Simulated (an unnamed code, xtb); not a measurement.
Ranking isomers of C9H6

6 gas-phase structures of C9H6, from a drawn sample of its isomers (lower ones may exist). Each was relaxed with GFN2-xTB:

A. `C#CC1=C2CC2=CC=C1`, a singlet
B. a singlet given by its coordinates
C. `C#CC#CC#CC1CC1`, a singlet
D. `C#CC1C2=CC=CC=C21`, a singlet
E. `C#CC#CC1=CCC1=C`, a singlet
F. `C#CC1=CC2=C(C=C1)C2`, a singlet

B (Å):

```yaml
atoms:
  - { symbol: C, position_ang: [4.2390, 3.1260, 0.6101] }
  - { symbol: C, position_ang: [3.8161, 2.6725, -0.5685] }
  - { symbol: C, position_ang: [2.6806, 1.8680, -0.7282] }
  - { symbol: C, position_ang: [1.7024, 1.1647, -0.8922] }
  - { symbol: C, position_ang: [0.6190, 0.3889, -1.0670] }
  - { symbol: C, position_ang: [-0.3620, -0.3160, -1.2304] }
  - { symbol: C, position_ang: [-1.4459, -1.0963, -1.4109] }
  - { symbol: C, position_ang: [-2.4167, -1.7986, -1.5794] }
  - { symbol: C, position_ang: [-3.5728, -2.6355, -1.7743] }
  - { symbol: H, position_ang: [5.1176, 3.7419, 0.6935] }
  - { symbol: H, position_ang: [3.7167, 2.8944, 1.5235] }
  - { symbol: H, position_ang: [4.3485, 2.9105, -1.4829] }
  - { symbol: H, position_ang: [-4.4454, -2.1860, -1.2984] }
  - { symbol: H, position_ang: [-3.7746, -2.7546, -2.8397] }
  - { symbol: H, position_ang: [-3.4007, -3.6194, -1.3361] }
```

Close contacts (Å): C1–C2 1.33, C2–C3 1.40, C3–C4 1.22, C4–C5 1.34, C5–C6 1.22, C6–C7 1.35, C7–C8 1.21, C8–C9 1.44, C1–H10 1.08, C1–H11 1.08, C2–H12 1.08, C9–H13 1.09, C9–H14 1.09, C9–H15 1.09.

Question: Which do you expect lowest at r2SCAN-D4/def2-SVP, and how would the others follow?

Answer: Calculated order at r2SCAN-D4/def2-SVP: F (0.0), A (0.4), D (20.3), B (92.4), E (118.6), C (146.3) kJ/mol. Less than 1 kcal/mol parts F and A, so the order within that pair means little.

Energies above the lowest of each column, in kJ/mol; the last columns are at B3LYP-D3(BJ)/def2-SVP geometries and were run for some of them only (a dash: not run or not comparable):

```
structure  GFN2-xTB  HF/STO-3G  r2SCAN-D4/def2-SVP  B3LYP-D3(BJ)/def2-SVP  CCSD(T)/def2-SVP + ΔMP2/def2-TZVPP
        F       0.0        2.3                 0.0                    0.0                                 0.0
        A       0.9        0.0                 0.4                    0.4                                 0.4
        D      11.6       17.9                20.3                   17.9                                13.7
        B     103.4      117.6                92.4                      –                                   –
        E     106.1      113.2               118.6                      –                                   –
        C     117.6      130.2               146.3                      –                                   –
```

CCSD(T)/def2-SVP + ΔMP2/def2-TZVPP has A and F within 1 kcal/mol of each other at the bottom, and every level picks one of them. Frequencies (GFN2-xTB) were run for A, D, F alone. ΔMP2 is the change of the MP2 energy from the smaller to the larger basis.

Over these structures GFN2-xTB departs from r2SCAN-D4/def2-SVP by 10.2 kJ/mol on average once a common shift is removed. The r2SCAN-D4/def2-SVP energy: about 2.2 s on a shared host (unnamed code, xtb 6.7.1).
